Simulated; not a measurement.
The terbium ion Tb7+, configuration [Kr] 4d9 4f5 5s2 5p6 (not the ground configuration). All-electron calculation, scalar-relativistic Kohn-Sham, PBEsol, spin-polarised, spherical densities, finite nucleus; open shells are filled with parallel spins first (spin-orbit coupling, left out, can overturn this in heavy ions); Fermi nuclear charge, rms radius 5.06 fm. Program: a radial shooting solver on a logarithmic mesh with Libxc functionals.

Normalised radial functions P(r) = r R(r), r in bohr:

```
   r/bohr * 4f up, o 4f down, + 5p up (the largest magnitude, 1.22, reaches the edge; | marks zero, & curves that meet)
 0.003444                             &
 0.005179                             &
 0.007851                             &+
  0.01181                             & +
  0.01775                             &  +
   0.0267                             &    +
  0.04015                             &     +
  0.06038                             &    +
   0.0908                             + &
   0.1365                      +      |    &
   0.2053                      +      |          &
   0.3088                             |    +              &
   0.4643                             |            +             &
   0.7039                          +  |                       o*
    1.059       +                     |              &
    1.592           +                 |    *o
    2.394                        +    |&
      3.6                             &
```

4f up: eigenvalue -130.82 eV, 0 radial nodes, <r> = 0.680 bohr, 90 % of the charge inside 1.09 bohr. 4f down (empty): eigenvalue -124.60 eV, 0 radial nodes, <r> = 0.692 bohr, 90 % of the charge inside 1.11 bohr. 5p up: eigenvalue -122.59 eV, 3 radial nodes at r = 0.0927, 0.271, 0.667 bohr, <r> = 1.30 bohr, 90 % of the charge inside 1.85 bohr.

Run time: the calculation behind this took 0.25 s of wall time on one thread (processor not recorded).
